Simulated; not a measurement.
Results of a calculation; reference values are marked as such.
Cu IV, configuration [Ar] 3d8 (the NIST ground configuration). Level of theory: scalar-relativistic Kohn-Sham, PBEsol, spin-polarised, spherical densities, finite nucleus; open shells are filled with parallel spins first; Fermi nuclear charge, rms radius 3.8823 fm (a radial shooting solver on a logarithmic mesh with Libxc functionals).

Unscreened Slater integrals over Kohn-Sham orbitals (eV). They are taken over the spin-up orbitals.

\begin{tabular}{lr}
integral & value \\ \hline
F0(3d,3d) & 29.599 \\
F2(3d,3d) & 13.761 \\
F4(3d,3d) & 8.5731 \\
F0(3d,3p) & 31.288 \\
F2(3d,3p) & 14.822 \\
G1(3d,3p) & 18.280 \\
G3(3d,3p) & 11.125 \\
F0(3d,3s) & 31.869 \\
G2(3d,3s) & 13.900 \\
F0(3p,3p) & 33.417 \\
F2(3p,3p) & 16.698 \\
F0(3p,3s) & 34.054 \\
G1(3p,3s) & 22.534 \\
F0(3s,3s) & 34.750 \\
\end{tabular}

Derived for the open shells (J is the average intra-shell exchange parameter used in DFT+U). 3d: Racah B = F2/49 - 5 F4/441 = 0.1836 eV, C = 35 F4/441 = 0.6804 eV, C/B = 3.71, F4/F2 = 0.623, J = (F2 + F4)/14 = 1.595 eV.

Time and hardware: the run behind this took 0.21 s on one thread (processor not recorded).
